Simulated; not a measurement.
**Which isomer of C2HBS gives these data?**

These gas-phase data were calculated for one isomer of C2HBS at B3LYP-D4/def2-TZVP (harmonic, unscaled wavenumbers; equilibrium rotational constants with average atomic masses):

- rotational constants: 31.41, 6.327, 5.266 GHz
- all wavenumbers above 1500 cm⁻¹: 3307, 1524

Candidates:

(1) `B=C=C=S`, a singlet
(2) `C1=C2SB12`, a singlet
(3) `C#CB=S`, a singlet

Task: Which candidate do the data belong to?

Result: Candidate (2). No mode falls between 2350 and 2900 cm⁻¹, where the B–H stretch of (1) would stand. No mode falls between 2050 and 2400 cm⁻¹, where the C≡C stretch of (3) would stand.

The same quantities for all candidates:

|  | rotational constants (GHz) | wavenumbers above 1500 cm⁻¹ | E above the lowest, B3LYP-D4/def2-TZVP (kcal/mol) |
| --- | --- | --- | --- |
| (1) | 2.715 | 2884, 2073 | 24.6 |
| (2) | 31.41, 6.327, 5.266 | 3307, 1524 | 58.9 |
| (3) | 2.425 | 3455, 2182 | 0.0 |

Each candidate is one conformer. Programs: an electronic-structure code.

Time and hardware: 6 timed runs behind this (inputs of 5 atoms) took 6.3 to 52 s of wall time each (median 28 s), on 2 threads of Arm Neoverse V1. The hosts were shared, so the times are rough. The program was a development build.
